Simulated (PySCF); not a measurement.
Molecule: SMILES C1[C@@H](C)[C@@H](Cl)C(=S)C1, C$_{6}$H$_{9}$ClS.

Bonds (- single, = double, # triple, : aromatic): C1-C2, C2-C3, C3-C4, C4-C5, C5=S6, C5-C7, C7-Cl8, C7-C2. C1 carries H9, H10, H11; C2 carries H12; C3 carries H13, H14; C4 carries H15, H16; C7 carries H17. Stereochemistry as in C[C@@H]1CCC(=S)[C@@H]1Cl. H13, H15 are cis to C1 on the ring; H14, H16 are trans to C1 on the ring.

Frames of a GFN2-xTB Langevin trajectory at 200 K; GIAO PBE0/pcSseg-1 shieldings in PySCF, gas phase, non-relativistic; equivalent atoms averaged within each frame.

Scale: $^{13}$C (σ = 186.93 ppm) and $^{1}$H (σ = 31.72 ppm) vs TMS; $^{33}$S (σ = 503.73 ppm) vs CS2; HCl for $^{35}$Cl (σ = 949.78 ppm) (reference shieldings calculated alike). The references are static minima.

Q: How do the shifts (ppm) fluctuate along the trajectory?

A: 
```
         time (fs)     C5    C7    C4    C3    C2    C1    S6  Cl8   H17   H15
               250  281.6  79.2  50.4  45.2  40.9  24.2  1045  225  5.03  4.17
               425  296.5  73.8  53.4  40.2  49.0  20.8  1051  203  3.23  4.44
               625  269.1  80.9  47.5  34.8  47.5  21.4   935  246  4.33  3.48
               800  283.3  74.7  54.0  33.5  42.4  18.6  1100  126  4.44  4.46
              1000  284.0  68.2  52.8  44.7  48.4  21.6  1035  131  4.14  3.97
    mean of frames  282.9  75.3  51.6  39.7  45.6  21.3  1033  186  4.24  4.10
standard deviation    9.7   5.0   2.7   5.4   3.7   2.0    60   54  0.65  0.41
```

5 frames give an uncertainty of the mean of about the standard deviation over 2.2 at best, since frames this close in time may not be independent; classical motion lacks zero-point vibration, and the reference would need the same averaging.

Timing: 5 timed runs behind this (PBE0/pcSseg-1 NMR shielding; inputs of 17 atoms) took 31 to 32 s of wall time each (median 31 s), on one thread of Intel Xeon at 2.6 GHz. The hosts were shared with other jobs, which can slow a run.
